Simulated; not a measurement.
Start from `[F][Y]([F])[F]` and change one atom or group to get `[CH3][Y]([F])[F]`.

PBE0-D4/def2-TZVP geometries, multiplicity 1.

Elements past krypton have def2 core potentials.

```json
{"property": "HOMO energy (PBE/def2-TZVPP) / eV", "`[F][Y]([F])[F]`": "-8.60"}
{"property": "HOMO–LUMO gap (PBE0/def2-TZVPP) / eV", "`[F][Y]([F])[F]`": "8.18"}
{"property": "size of the dipole moment (PBE/def2-TZVPP) / D", "`[F][Y]([F])[F]`": "0.00"}
{"property": "HOMO energy (ωB97M-V/def2-TZVPP) / eV", "`[F][Y]([F])[F]`": "-13.08"}
{"property": "HOMO energy (PBE0/def2-TZVPP) / eV", "`[F][Y]([F])[F]`": "-10.55"}
{"property": "LUMO energy (B3LYP/def2-TZVPP) / eV", "`[F][Y]([F])[F]`": "-2.77"}
```

Task: What does the change do to each property? (An estimate is asked.)

Result: the program gave:
```
                                      property  `[CH3][Y]([F])[F]`  shift
             HOMO energy (PBE/def2-TZVPP) / eV               -5.69   2.91
          HOMO–LUMO gap (PBE0/def2-TZVPP) / eV                4.79  -3.39
size of the dipole moment (PBE/def2-TZVPP) / D                2.78   2.78
         HOMO energy (ωB97M-V/def2-TZVPP) / eV               -9.20   3.88
            HOMO energy (PBE0/def2-TZVPP) / eV               -6.95   3.60
           LUMO energy (B3LYP/def2-TZVPP) / eV               -2.54   0.23
```

With PBE0 the HOMO rises by 3.60 eV and the LUMO rises by 0.22 eV, so the gap narrows by about 3.38 eV. PBE moves the HOMO by 2.91 eV and ωB97M-V by 3.88 eV.

B3LYP here is the variant with VWN-RPA as its local correlation; programs differ in this.

Wall-clock times of runs on species here (4 to 7 atoms): PBE0-D4/def2-TZVPP single point (2 runs), 1.4 to 1.5 s each; B97M-V/def2-TZVPP single point (2 runs), 3.9 to 6.5 s each; wB97M-V/def2-TZVPP single point (2 runs), 5.5 to 8.5 s each; PBE0-D4/def2-TZVP relaxation (2 runs), 12 to 13 s each; PBE0-D4/def2-TZVP vibrational analysis (2 runs), 29 to 35 s each. They ran on 2 to 4 threads (processor not recorded). The program was a development build.
